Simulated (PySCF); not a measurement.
Isomers of C5H7FSSi.

All values: PBE0/pcSseg-1 (PySCF) at GFN2-xTB geometries, gas phase, one conformer each.

Problem. Rank by the lowest Hirshfeld charge on any atom, lowest value first.
A. `[CH:1]#[C:2]/[CH:3]=[C:4](\[SiH2:5][F:6])[S:7][CH3:8]` with C3–C4–Si5–F6 -122°, C3–C4–S7–C8 162°
B. `[CH:1]#[C:2][CH2:3]/[C:4](=[CH:5]/[F:6])[S:7][SiH3:8]` with C2–C3–C4–C5 1°, C3–C4–S7–Si8 -177°
C. `[CH:1]#[C:2][Si@@H:3]1[C@H:4]([F:5])[C@@H:6]1[S:7][CH3:8]` with C4–C6–S7–C8 68°

Solution. A (-0.199 e), C (-0.152 e), B (-0.110 e).

Problem. Rank by HOMO energy, lowest first.
A. `[CH:1]#[C:2]/[CH:3]=[C:4](\[SiH2:5][F:6])[S:7][CH3:8]` with C3–C4–Si5–F6 -122°, C3–C4–S7–C8 162°
B. `[CH3:1][S:2][C:3]1=[CH:4][C:5]([F:6])=[CH:7][SiH2:8]1` with C1–S2–C3–C4 180°
C. `[CH:1]#[C:2][CH2:3]/[C:4](=[CH:5]/[F:6])[S:7][SiH3:8]` with C2–C3–C4–C5 1°, C3–C4–S7–Si8 -177°

Solution. C (-6.56 eV), A (-6.30 eV), B (-5.97 eV).

Problem. Rank by dipole moment, lowest first.
A. `[CH:1]#[C:2][Si@@H:3]1[C@H:4]([F:5])[C@@H:6]1[S:7][CH3:8]` with C4–C6–S7–C8 68°
B. `[CH:1]#[C:2]/[CH:3]=[C:4](\[SiH2:5][F:6])[S:7][CH3:8]` with C3–C4–Si5–F6 -122°, C3–C4–S7–C8 162°
C. `[CH3:1][S:2][C:3]1=[CH:4][C:5]([F:6])=[CH:7][SiH2:8]1` with C1–S2–C3–C4 180°

Solution. B (0.84 D), A (1.50 D), C (2.98 D).

All values together:

| SMILES | μ (D) | HOMO (eV) | LUMO (eV) | lowest IAO charge (e) | highest IAO charge (e) | lowest Hirshfeld charge (e) | highest Hirshfeld charge (e) |
| --- | --- | --- | --- | --- | --- | --- | --- |
| CSC1=CC(F)=C[SiH2]1 | 2.98 | -5.97 | -1.58 | -0.541 (C) | +0.755 (Si) | -0.200 (C) | +0.336 (Si) |
| C#C[Si@@H]1[C@H](F)[C@@H]1SC | 1.50 | -6.24 | -0.75 | -0.508 (C) | +0.810 (Si) | -0.152 (C) | +0.344 (Si) |
| C#CC/C(=C/F)S[SiH3] | 0.78 | -6.56 | 0.11 | -0.272 (C) | +0.566 (Si) | -0.110 (C) | +0.290 (Si) |
| C#C/C=C(\[SiH2]F)SC | 0.84 | -6.30 | -1.65 | -0.543 (F) | +1.075 (Si) | -0.199 (F) | +0.418 (Si) |

Conformers: `[CH3:1][S:2][C:3]1=[CH:4][C:5]([F:6])=[CH:7][SiH2:8]1` with C1–S2–C3–C4 180°; `[CH:1]#[C:2][Si@@H:3]1[C@H:4]([F:5])[C@@H:6]1[S:7][CH3:8]` with C4–C6–S7–C8 68°; `[CH:1]#[C:2][CH2:3]/[C:4](=[CH:5]/[F:6])[S:7][SiH3:8]` with C2–C3–C4–C5 1°, C3–C4–S7–Si8 -177°; `[CH:1]#[C:2]/[CH:3]=[C:4](\[SiH2:5][F:6])[S:7][CH3:8]` with C3–C4–Si5–F6 -122°, C3–C4–S7–C8 162°.

Run times: 4 timed runs behind this (PBE0/pcSseg-1 NMR shielding; inputs of 15 atoms) took 24 s to 1.8 min of wall time each, on one thread of various Arm Neoverse and Intel Xeon processors (where recorded). Some hosts were shared, so the times are rough.
